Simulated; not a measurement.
# Nudged elastic band run: AlBrFH$_{5}$OSi

Input file:

```yaml
crystal:
  periodic: [false, false, false]
  atoms:
    - { symbol: Al, position_ang: [-0.31198, -0.092549, 0.025014] }
    - { symbol: F, position_ang: [-0.413622, -0.274787, 1.69869] }
    - { symbol: O, position_ang: [1.068022, -0.718289, -0.731737] }
    - { symbol: Si, position_ang: [2.43446, -1.443209, -1.306294] }
    - { symbol: H, position_ang: [2.088506, -2.716009, -2.005606] }
    - { symbol: H, position_ang: [3.125612, -0.539874, -2.272971] }
    - { symbol: H, position_ang: [3.377758, -1.754595, -0.191476] }
    - { symbol: H, position_ang: [-1.610727, 0.283776, -0.759739] }
    - { symbol: Br, position_ang: [0.59294, 2.55882, 0.893807] }
    - { symbol: H, position_ang: [0.303132, 1.752016, 2.049109] }
basis:
  gaussian: { orbitals: def2-SVP }
hamiltonian:
  xc: b3lyp
neb:
  order_check: false
  images: 5
  f_tol: 0.03
  max_iterations: 60
  final_atoms:
    - { symbol: Al, position_ang: [-0.15175463, 0.36416452, -0.11760983] }
    - { symbol: F, position_ang: [-0.13948071, 0.09765218, 1.87225405] }
    - { symbol: O, position_ang: [1.13895807, -0.59743853, -0.65636969] }
    - { symbol: Si, position_ang: [2.42684605, -1.43000767, -1.27268263] }
    - { symbol: H, position_ang: [1.95010389, -2.58138299, -2.09694476] }
    - { symbol: H, position_ang: [3.26138177, -0.54068349, -2.13506476] }
    - { symbol: H, position_ang: [3.27834585, -1.95549854, -0.16419138] }
    - { symbol: H, position_ang: [-1.63313064, 0.10320108, -0.54700274] }
    - { symbol: Br, position_ang: [0.4161629, 2.57724869, 0.46823521] }
    - { symbol: H, position_ang: [0.10666843, 1.01804474, 2.04817354] }
  initial_path:
    images:
      - { positions_ang: [[-0.31198, -0.092549, 0.025014], [-0.413622, -0.274787, 1.69869], [1.068022, -0.718289, -0.731737], [2.43446, -1.443209, -1.306294], [2.088506, -2.716009, -2.005606], [3.125612, -0.539874, -2.272971], [3.377758, -1.754595, -0.191476], [-1.610727, 0.283776, -0.759739], [0.59294, 2.55882, 0.893807], [0.303132, 1.752016, 2.049109]] }
      - { positions_ang: [[-0.20963996, -0.06547865, 0.01404449], [-0.28044417, -0.17947163, 1.80978033], [1.22547203, -0.47907984, -0.78487791], [2.42513372, -1.41890818, -1.31559967], [1.89051113, -2.59871527, -1.9680612], [3.21938908, -0.69711616, -2.29373427], [3.27579414, -1.81211643, -0.18098713], [-1.52459716, 0.17655108, -0.77105485], [0.42152029, 2.56195245, 0.868735], [0.2109619, 1.56768261, 2.02055222]] }
      - { positions_ang: [[-0.10729991, -0.0384083, 0.00307498], [-0.14726635, -0.08415625, 1.92087066], [1.38292206, -0.23987067, -0.83801882], [2.41580743, -1.39460735, -1.32490534], [1.69251625, -2.48142154, -1.9305164], [3.31316616, -0.85435832, -2.31449754], [3.17383028, -1.86963786, -0.17049827], [-1.43846732, 0.06932616, -0.78237071], [0.25010058, 2.56508491, 0.843663], [0.11879181, 1.38334923, 1.99199543]] }
      - { positions_ang: [[-0.00495987, -0.01133795, -0.00789453], [-0.01408852, 0.01115912, 2.03196099], [1.54037209, -0.00066151, -0.89115973], [2.40648115, -1.37030653, -1.33421101], [1.49452138, -2.36412781, -1.89297161], [3.40694324, -1.01160047, -2.33526081], [3.07186642, -1.92715929, -0.1600094], [-1.35233747, -0.03789877, -0.79368656], [0.07868087, 2.56821736, 0.81859101], [0.02662171, 1.19901584, 1.96343865]] }
      - { positions_ang: [[-0.05389145, 0.11382954, -0.0444663], [-0.05588592, 0.03999014, 1.97872534], [1.40656742, -0.19958718, -0.81289638], [2.41326945, -1.39020691, -1.31370155], [1.64638222, -2.4365462, -1.96096266], [3.35842275, -0.85462815, -2.26852879], [3.1406929, -1.93660571, -0.1614034], [-1.44593519, 0.00913452, -0.71145862], [0.19117488, 2.57122781, 0.70180574], [0.05330395, 1.13869214, 1.99168361]] }
      - { positions_ang: [[-0.10282304, 0.23899703, -0.08103807], [-0.09768332, 0.06882116, 1.9254897], [1.27276274, -0.39851285, -0.73463304], [2.42005775, -1.41010729, -1.29319209], [1.79824306, -2.50896459, -2.02895371], [3.30990226, -0.69765582, -2.20179678], [3.20951937, -1.94605212, -0.16279739], [-1.53953292, 0.0561678, -0.62923068], [0.30366889, 2.57423825, 0.58502048], [0.07998619, 1.07836844, 2.01992857]] }
      - { positions_ang: [[-0.15175463, 0.36416452, -0.11760983], [-0.13948071, 0.09765218, 1.87225405], [1.13895807, -0.59743853, -0.65636969], [2.42684605, -1.43000767, -1.27268263], [1.95010389, -2.58138299, -2.09694476], [3.26138177, -0.54068349, -2.13506476], [3.27834585, -1.95549854, -0.16419138], [-1.63313064, 0.10320108, -0.54700274], [0.4161629, 2.57724869, 0.46823521], [0.10666843, 1.01804474, 2.04817354]] }
```

Command:

```bash
$ dft run input.yaml --threads 4 --pin off --max-ram 5120MiB --backend cpu --events-out ev --progress --plain --runs-dir out
```

Output, in part (warnings, iteration lines, the closing report on the highest movable image, with atoms numbered from 0):

```
NEB end point (image 0): max|allowed force component| = 2.987e-2 eV/Å (the criterion of neb.relax_end_points is 1.000e-2)
NEB end point (image 6): max|allowed force component| = 2.452e-2 eV/Å (the criterion of neb.relax_end_points is 1.000e-2)
NEB iter   1: max|band force component| = 2.281e0 eV/Å  barrier→ = 1.0987 eV  barrier← = 1.1529 eV  Δτ_max = 0.2000 Å  (175 SCF iters)
NEB iter   2: max|band force component| = 1.525e0 eV/Å  barrier→ = 0.4708 eV  barrier← = 0.5249 eV  Δτ_max = 0.2000 Å  (139 SCF iters)
NEB iter   3: max|band force component| = 1.308e0 eV/Å  barrier→ = 0.2234 eV  barrier← = 0.2776 eV  Δτ_max = 0.2000 Å  (139 SCF iters)
NEB iter   4: max|band force component| = 5.442e-1 eV/Å  barrier→ = 0.1953 eV  barrier← = 0.2495 eV  Δτ_max = 0.1955 Å  (140 SCF iters)
NEB iter   5: max|band force component| = 7.485e-1 eV/Å  barrier→ = 0.1669 eV  barrier← = 0.2211 eV  Δτ_max = 0.0999 Å  (137 SCF iters)
NEB iter   6: max|band force component| = 3.599e-1 eV/Å  barrier→ = 0.1610 eV  barrier← = 0.2151 eV  CI = image 3  Δτ_max = 0.0662 Å  (138 SCF iters)
NEB iter   7: max|band force component| = 2.286e-1 eV/Å  barrier→ = 0.1568 eV  barrier← = 0.2110 eV  CI = image 3  Δτ_max = 0.1972 Å  (134 SCF iters)
NEB iter   8: max|band force component| = 9.533e-1 eV/Å  barrier→ = 0.1748 eV  barrier← = 0.2290 eV  CI = image 1  Δτ_max = 0.1002 Å  (133 SCF iters)
NEB iter   9: max|band force component| = 4.870e-1 eV/Å  barrier→ = 0.1518 eV  barrier← = 0.2060 eV  CI = image 3  Δτ_max = 0.1934 Å  (133 SCF iters)
NEB iter  10: max|band force component| = 2.501e0 eV/Å  barrier→ = 0.5414 eV  barrier← = 0.5956 eV  CI = image 1  Δτ_max = 0.0955 Å  (139 SCF iters)
NEB iter  11: max|band force component| = 1.752e0 eV/Å  barrier→ = 0.3362 eV  barrier← = 0.3904 eV  CI = image 1  Δτ_max = 0.1940 Å  (128 SCF iters)
NEB iter  12: max|band force component| = 1.148e0 eV/Å  barrier→ = 0.1293 eV  barrier← = 0.1835 eV  CI = image 3  Δτ_max = 0.1953 Å  (146 SCF iters)
NEB iter  13: max|band force component| = 4.296e-1 eV/Å  barrier→ = 0.0688 eV  barrier← = 0.1230 eV  CI = image 3  Δτ_max = 0.1109 Å  (136 SCF iters)
NEB iter  14: max|band force component| = 3.610e-1 eV/Å  barrier→ = 0.0851 eV  barrier← = 0.1393 eV  CI = image 3  Δτ_max = 0.1525 Å  (133 SCF iters)
NEB iter  15: max|band force component| = 3.865e-1 eV/Å  barrier→ = 0.1737 eV  barrier← = 0.2279 eV  CI = image 3  Δτ_max = 0.0741 Å  (132 SCF iters)
NEB iter  16: max|band force component| = 1.808e-1 eV/Å  barrier→ = 0.1591 eV  barrier← = 0.2132 eV  CI = image 3  Δτ_max = 0.0454 Å  (134 SCF iters)
NEB iter  17: max|band force component| = 1.140e-1 eV/Å  barrier→ = 0.1554 eV  barrier← = 0.2096 eV  CI = image 3  Δτ_max = 0.0273 Å  (136 SCF iters)
NEB iter  18: max|band force component| = 5.522e-2 eV/Å  barrier→ = 0.1542 eV  barrier← = 0.2084 eV  CI = image 3  Δτ_max = 0.0745 Å  (134 SCF iters)
NEB iter  19: max|band force component| = 4.733e-1 eV/Å  barrier→ = 0.1532 eV  barrier← = 0.2074 eV  CI = image 3  Δτ_max = 0.0376 Å  (124 SCF iters)
NEB iter  20: max|band force component| = 1.297e-1 eV/Å  barrier→ = 0.1524 eV  barrier← = 0.2066 eV  CI = image 3  Δτ_max = 0.0702 Å  (132 SCF iters)
NEB iter  21: max|band force component| = 1.725e-1 eV/Å  barrier→ = 0.1516 eV  barrier← = 0.2058 eV  CI = image 3  Δτ_max = 0.0332 Å  (133 SCF iters)
NEB iter  22: max|band force component| = 7.878e-2 eV/Å  barrier→ = 0.1509 eV  barrier← = 0.2051 eV  CI = image 3  Δτ_max = 0.0351 Å  (133 SCF iters)
NEB iter  23: max|band force component| = 1.844e-1 eV/Å  barrier→ = 0.1502 eV  barrier← = 0.2043 eV  CI = image 3  Δτ_max = 0.0175 Å  (133 SCF iters)
NEB iter  24: max|band force component| = 6.496e-2 eV/Å  barrier→ = 0.1496 eV  barrier← = 0.2038 eV  CI = image 3  Δτ_max = 0.0350 Å  (134 SCF iters)
NEB iter  25: max|band force component| = 1.929e-1 eV/Å  barrier→ = 0.1491 eV  barrier← = 0.2033 eV  CI = image 3  Δτ_max = 0.0175 Å  (133 SCF iters)
NEB iter  26: max|band force component| = 1.356e-1 eV/Å  barrier→ = 0.1488 eV  barrier← = 0.2030 eV  CI = image 3  Δτ_max = 0.0175 Å  (132 SCF iters)
NEB iter  27: max|band force component| = 2.073e-1 eV/Å  barrier→ = 0.1485 eV  barrier← = 0.2027 eV  CI = image 3  Δτ_max = 0.0088 Å  (129 SCF iters)
NEB iter  28: max|band force component| = 4.201e-2 eV/Å  barrier→ = 0.1484 eV  barrier← = 0.2026 eV  CI = image 3  Δτ_max = 0.0175 Å  (129 SCF iters)
NEB iter  29: max|band force component| = 4.654e-2 eV/Å  barrier→ = 0.1483 eV  barrier← = 0.2025 eV  CI = image 3  Δτ_max = 0.0088 Å  (130 SCF iters)
NEB iter  30: max|band force component| = 4.060e-2 eV/Å  barrier→ = 0.1482 eV  barrier← = 0.2024 eV  CI = image 3  Δτ_max = 0.0087 Å  (125 SCF iters)
NEB iter  31: max|band force component| = 3.349e-2 eV/Å  barrier→ = 0.1482 eV  barrier← = 0.2023 eV  CI = image 3  Δτ_max = 0.0088 Å  (119 SCF iters)
NEB iter  32: max|band force component| = 2.378e-2 eV/Å  barrier→ = 0.1481 eV  barrier← = 0.2023 eV  CI = image 3  Δτ_max = 0.0000 Å  (243 SCF iters)
Total energy: -89355.88225553 eV, -3283.7681052984 hartree
Atom 0 at    -0.233772     0.166163    -0.020078 Å, force    -0.002364    -0.001999    -0.002220 eV/Å
Atom 1 at    -0.252921     0.017565     1.775872 Å, force     0.001103     0.000584     0.000020 eV/Å
Atom 2 at     1.032111    -0.713565    -0.716024 Å, force     0.006326     0.006179     0.004665 eV/Å
Atom 3 at     2.414085    -1.431341    -1.271055 Å, force    -0.003314    -0.003339    -0.001677 eV/Å
Atom 4 at     2.073770    -2.680867    -2.011064 Å, force    -0.000510    -0.000049    -0.000382 eV/Å
Atom 5 at     3.140503    -0.508685    -2.191984 Å, force     0.000012    -0.000351    -0.000058 eV/Å
Atom 6 at     3.314902    -1.779207    -0.132793 Å, force     0.000165     0.000099    -0.000190 eV/Å
Atom 7 at    -1.652088     0.320353    -0.651711 Å, force     0.000021    -0.000433    -0.000505 eV/Å
Atom 8 at     0.625354     2.452406     0.824187 Å, force    -0.000523     0.000448     0.000007 eV/Å
Atom 9 at     0.192157     1.212479     1.793448 Å, force    -0.000916    -0.001139     0.000341 eV/Å
Dipole moment:     0.005784     0.062899     0.061045 e Å
```

The run converged. A vibrational analysis at the climbing image gives one clearly imaginary mode, 535i cm⁻¹: a first-order saddle point. The orbitals stay closed-shell, which can raise the energy where a bond breaks towards radicals; this wasn't checked here.

Final band (atoms are numbered from 1 in the order of the input):

| image | path coordinate (Å) | energy (kcal/mol) | Br9–H10 (Å) | Al1–Br9 (Å) | F2–H10 (Å) |
| --- | --- | --- | --- | --- | --- |
| 0 | 0.00 | 0.0 | 1.44 | 2.93 | 2.18 |
| 1 | 0.58 | 0.0 | 1.44 | 2.94 | 2.30 |
| 2 | 1.15 | 0.1 | 1.45 | 2.91 | 1.94 |
| 3 | 1.73 | 3.4 | 1.63 | 2.58 | 1.28 |
| 4 | 2.24 | -1.2 | 2.17 | 2.37 | 0.98 |
| 5 | 2.75 | -1.2 | 2.26 | 2.35 | 0.97 |
| 6 | 3.25 | -1.2 | 2.24 | 2.36 | 0.97 |

Run time: 8.6 min on 4 threads of Arm Neoverse N1 (shared host), peak memory 0.32 GiB.
